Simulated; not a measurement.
Reaction (formal exchange of groups at a C–As bond): `[SiH3]C[AsH2]` + `CBr` → `[SiH3]CCBr` + arsine

Computed with an electronic-structure code on PBE0-D4/def2-TZVP structures; ΔE is electronic, products minus reactants. CCSD(T)/CBS is the MP2 limit (def2-TZVPP, def2-QZVPP) plus CCSD(T) − MP2 in def2-TZVPP, frozen cores. DFT in def2-TZVPP. HSE06 is defined as in plane-wave codes. For As, Br outer-core shells are correlated without core-valence functions, which leaves a few kJ/mol of doubt a bond. Scalar relativity is left out up to krypton. One conformer a species, not always the lowest.

`[SiH3]C[AsH2]`:

Cartesian coordinates in Å:
```
Si 0.461 0.805 -0.822
C -0.445 -0.755 -0.340
As -0.589 -1.043 1.614
H 0.534 0.965 -2.303
H 1.847 0.765 -0.285
H -0.239 1.988 -0.255
H -1.466 -0.752 -0.732
H 0.050 -1.638 -0.752
H -1.021 0.382 1.949
H 0.868 -0.717 1.926
```

`CBr`:

```xyz
5

C     0.147   -0.107   -0.037
Br   -1.383    1.009    0.349
H     0.239   -0.188   -1.116
H    -0.027   -1.081    0.412
H     1.024    0.367    0.393
```

`[SiH3]CCBr`:

```xyz
11

Si    0.107   -0.160    1.533
C     0.579    0.205   -0.257
C    -0.568   -0.019   -1.205
Br   -0.083    0.360   -3.064
H    -0.330   -1.576    1.670
H     1.277    0.077    2.417
H    -1.013    0.722    1.958
H     0.929    1.240   -0.317
H     1.427   -0.432   -0.526
H    -0.910   -1.052   -1.210
H    -1.414    0.635   -0.998
```

`[AsH3]`:

```xyz
4

As   -0.250   -0.536    0.233
H    -0.880    0.274   -0.891
H     0.001    0.713    1.065
H     1.128   -0.451   -0.407
```

```
             level  ΔE (kJ/mol)  difference from CCSD(T)/CBS
            PBE-D4         11.2                         -2.1
         r2SCAN-D4         10.6                         -2.7
          HSE06-D4         11.9                         -1.4
          BHLYP-D4         13.4                          0.1
      CAM-B3LYP-D4          9.4                         -3.9
            B2PLYP         13.2                         -0.1
              BLYP         10.8                         -2.5
           r2SCANh         11.1                         -2.2
           r2SCAN0         11.5                         -1.8
             BHLYP         11.1                         -2.2
       HF/def2-SVP          4.3                         -9.0
     CCSD/def2-SVP         -2.1                        -15.4
  CCSD(T)/def2-SVP         -2.4                        -15.7
SCS-MP2/def2-TZVPP         16.4                          3.1
SCS-MP2/def2-QZVPP         16.0                          2.7
    CCSD/CBS(def2)         13.0                         -0.3
       CCSD(T)/CBS         13.3                            0
```

Largest T1 diagnostic among the species: 0.011.

At CCSD(T), def2-SVP lies −15.6 kJ/mol from the extrapolated value and def2-TZVPP +0.8 kJ/mol. Leaving LDA and LC-ωPBE aside and taking each functional with its dispersion term where it has one, the values, not all of them listed here, spread over 4.3 kJ/mol, from CAM-B3LYP-D4 to PBE-QIDH. LDA lies −8.3 kJ/mol from PBE without D4.

CCSD(T)/CBS has its own doubt, a few kJ/mol and more with outer-core shells, so smaller differences from it don't rank the levels.

Wall-clock times of runs on species here (4 to 11 atoms): PBE-D4/def2-TZVPP single point (4 runs), 0.35 to 3.7 s each on 2 to 4 threads; BHLYP-D4/def2-TZVPP single point (4 runs), 0.35 to 6 s each on 2 to 4 threads; LC-wPBE/def2-TZVPP single point (2 runs), 2.4 to 4.2 s each on 2 to 4 threads; r2SCAN-D4/def2-TZVPP single point (4 runs), 0.65 to 8.5 s each on 2 to 4 threads; MP2/def2-QZVPP single point (3 runs), 9.5 to 45 s each on 2 to 4 threads; CCSD(T)/def2-QZVPP single point, 2.5 min on 2 threads. They ran on Arm Neoverse V1 or Arm Neoverse V2 (where recorded). Some hosts were shared, so the times are rough. The program was a development build.
